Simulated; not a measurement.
A set of 12 reactions (ligand exchange), with CCSD(T)/CBS values in kJ/mol:

```
                                                                                reaction      ΔE
                         `[AlH2][SiH2]CS[SiH3]` + `BCO` → `BCO[SiH2][AlH2]` + `CS[SiH3]`   -35.5
                  `[NH2][Zr]([NH2])([NH2])[I]` + H–F → `[NH2][Zr]([NH2])([NH2])[F]` + HI    -1.1
                                `[CH3][Al]([SH])[Cl]` + HBr → `[SH][Al]([Cl])[Br]` + CH₄  -158.0
                                     `C=[N][AlH][NH2]` + `BO` → `B[O][AlH][NH2]` + `C=N`   -71.0
                         `N[Si@H](Cl)O[Si@@H](N)O` + HBr → `N[SiH](Cl)Br` + `N[SiH](O)O`    33.7
               `C[NH][Al]([CH3])[F]` + `[OH][GeH3]` → `[CH3][Al]([F])[O][GeH3]` + CH₃NH₂   -65.4
                                                      `CB(Cl)Br` + NH₃ → `CB(N)Br` + HCl   -43.5
                                               `CCN[SiH2]Cl` + H–F → `F[SiH2]Cl` + `CCN`   -67.5
`[AlH2][O]C[SiH2][SiH3]` + `[CH3][AlH][OH]` → `[CH3][AlH][O][SiH2][SiH3]` + `C[O][AlH2]`  -119.0
                                               `F[B](Cl)[GeH3]` + H–F → `FB(F)Cl` + GeH₄  -142.6
             `C=C[N]([GeH3])[SiH2]Cl` + `O[SiH2]O` → `O[SiH2][O][GeH3]` + `C=CN[SiH2]Cl`   -22.0
                       `[SiH3][O][Cd][Cl]` + `O[AsH2]` → `O[AsH][SiH3]` + `[OH][Cd][Cl]`    81.9
```

Isolated molecules relaxed with PBE0-D4/def2-TZVP; ΔE leaves out vibrations. CCSD(T)/CBS adds triple-zeta CCSD(T) − MP2 to the extrapolated MP2 energy (def2 sets, frozen cores). This one scheme is used for every species. DFT in def2-TZVPP. Elements past krypton have def2 core potentials. For As, Br, Cd, Ge, I, Zr outer-core shells are correlated without core-valence functions, which leaves a few kJ/mol of doubt a bond. Scalar relativity is left out up to krypton. Each species was taken in one conformer, which may not be the lowest. Close contacts that the SMILES don't draw, and that count in the energies: S···Al 2.52 Å in `[AlH2][SiH2]CS[SiH3]`; O···B 1.68 Å in `BCO`.

(1) Give the mean, mean absolute and largest difference (level minus CCSD(T)/CBS, kJ/mol) for: PBE-D4, r2SCAN-D4, PBE0-D4, ωB97X-V, ωB97M-V, B2PLYP, PBE, PBE0, HF/def2-TZVPP, MP2/def2-TZVPP, SCS-MP2/def2-TZVPP, CCSD/def2-TZVPP, CCSD(T)/def2-TZVPP, MP2/def2-QZVPP. (Best estimate.)

The largest T1 diagnostic in the set is 0.016, for `[NH2][Zr]([NH2])([NH2])[F]` (customary mark 0.02).

CCSD(T)/CBS is a level of theory with its own doubt, and the functionals carry their triple-zeta basis error, so these figures describe this set and don't rank the functionals.

Results:

(1) Computed: 
```json
{"level": "PBE-D4", "mean": "1.9", "mean absolute": "10.3", "largest": "-23.8"}
{"level": "r2SCAN-D4", "mean": "-2.7", "mean absolute": "5.4", "largest": "-13.4"}
{"level": "PBE0-D4", "mean": "0.8", "mean absolute": "5.7", "largest": "13.6"}
{"level": "ωB97X-V", "mean": "-3.4", "mean absolute": "5.1", "largest": "-19.8"}
{"level": "ωB97M-V", "mean": "-2.0", "mean absolute": "4.8", "largest": "-15.5"}
{"level": "B2PLYP", "mean": "-5.4", "mean absolute": "6.7", "largest": "-15.4"}
{"level": "PBE", "mean": "-1.1", "mean absolute": "11.1", "largest": "-22.8"}
{"level": "PBE0", "mean": "-2.0", "mean absolute": "6.9", "largest": "-11.8"}
{"level": "HF/def2-TZVPP", "mean": "-16.4", "mean absolute": "23.5", "largest": "-73.8"}
{"level": "MP2/def2-TZVPP", "mean": "1.9", "mean absolute": "4.0", "largest": "10.6"}
{"level": "SCS-MP2/def2-TZVPP", "mean": "-2.0", "mean absolute": "4.8", "largest": "13.7"}
{"level": "CCSD/def2-TZVPP", "mean": "-2.8", "mean absolute": "6.0", "largest": "-11.3"}
{"level": "CCSD(T)/def2-TZVPP", "mean": "-0.1", "mean absolute": "2.9", "largest": "-7.7"}
{"level": "MP2/def2-QZVPP", "mean": "1.7", "mean absolute": "3.9", "largest": "11.8"}
```

Wall-clock times of runs on species here (2 to 14 atoms): PBE-D4/def2-TZVPP single point (45 runs), 0.2 to 7.5 s each on 2 to 4 threads, plus one NVIDIA H100 GPU for 2 of the runs; r2SCAN-D4/def2-TZVPP single point (45 runs), 0.5 to 13 s each on 2 to 4 threads, plus one NVIDIA H100 GPU for 2 of the runs; wB97X-V/def2-TZVPP single point (45 runs), 0.4 to 23 s each on 2 to 4 threads, plus one NVIDIA H100 GPU for 2 of the runs; MP2/def2-QZVPP single point (32 runs), 4.7 to 46 s each on 2 to 4 threads, plus one NVIDIA H100 GPU for 3 of the runs; CCSD(T)/def2-TZVPP single point (45 runs), 0.25 s to 20 min each on 2 to 4 threads, plus one NVIDIA H100 GPU for 5 of the runs; PBE0-D4/def2-TZVP vibrational analysis (38 runs), 1.2 s to 3.2 min each on 2 to 4 threads, plus one NVIDIA H100 GPU for one of the runs. They ran on various AMD EPYC, Arm Neoverse and Intel Xeon processors (where recorded). Some hosts and some GPUs were shared with other jobs. The program was a development build.
